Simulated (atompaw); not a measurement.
# La (Z = 57) PAW (atompaw): all-electron and pseudo phase curves

atompaw 4.2.0.5 input, output lines left out:

```
La 57
GGA-PBE scalarrelativistic loggrid 2001 logderivrange -5 5 251
6 6 5 4 0 0
6 1 0
5 2 1
4 3 0
0 0 0
c
c
c
c
v
v
c
c
c
v
v
c
c
v
v
3
3.00 2.70 2.80 2.10
n
n
y
1.65
n
y
0.4
n
custom polynom gramschmidtortho besselshape
4 0 troulliermartins
2.40
2.50
2.45
3.00
3.00
3.00
1.70
1.70
```

The phase is arctan(r·u′/u) with u = r·R(r), unwrapped; energies in Ry, scanned from -5 to 5 Ry. A pole is an energy at which the radial function vanishes at the test radius. The pseudo phase is shifted by a multiple of π to meet the all-electron one at the reference energy, and phase errors are pseudo minus all-electron; the curves can meet again beyond the range given. Levels narrower than the energy grid can be missing from the lists of poles.

| channel | radius (bohr) | reference energy (Ry) | poles, all-electron | poles, pseudo | unbroken range about the reference energy with phases within 0.05 rad | phase error 1 Ry above the reference energy (rad) |
| --- | --- | --- | --- | --- | --- | --- |
| s | 3.00 | -0.27 | -2.76, 2.94 | -2.76, 2.85 | below 4.2 | -0.002 |
| p | 3.00 | -0.10 | -1.40, 4.16 | -1.40, 3.36 | below 1.1 | -0.020 |
| d | 3.00 | -0.23 | 0.64 | 0.64 | the whole range | +0.000 |
| f | 3.00 | -0.32 | -0.25, 3.25 | -0.25, 3.33 | below 4.6 | +0.000 |

Phases in the f channel:

```
E (Ry)  all-electron  pseudo
 -5.00         1.428   1.428
 -4.76         1.425   1.425
 -4.52         1.421   1.421
 -4.28         1.417   1.417
 -4.04         1.413   1.413
 -3.80         1.409   1.409
 -3.56         1.404   1.404
 -3.32         1.399   1.399
 -3.08         1.393   1.393
 -2.84         1.387   1.387
 -2.60         1.379   1.379
 -2.36         1.371   1.371
 -2.12         1.362   1.362
 -1.88         1.351   1.351
 -1.64         1.337   1.337
 -1.40         1.321   1.321
 -1.16         1.299   1.300
 -0.92         1.268   1.268
 -0.68         1.209   1.209
 -0.44         0.922   0.922
 -0.20        -1.684  -1.684
  0.04        -1.841  -1.841
  0.28        -1.921  -1.921
  0.52        -2.008  -2.008
  0.76        -2.134  -2.134
  1.00        -2.351  -2.350
  1.24        -2.781  -2.777
  1.48        -3.483  -3.474
  1.72        -4.033  -4.024
  1.96        -4.312  -4.304
  2.20        -4.461  -4.453
  2.44        -4.552  -4.545
  2.68        -4.614  -4.607
  2.92        -4.661  -4.653
  3.16        -4.699  -4.689
  3.40        -4.732  -4.721
  3.64        -4.763  -4.748
  3.88        -4.793  -4.774
  4.12        -4.825  -4.800
  4.36        -4.862  -4.827
  4.60        -4.906  -4.857
  4.84        -4.965  -4.892
```

Time and hardware: the atompaw run behind this took 8.4 s of wall time on one thread (processor not recorded).
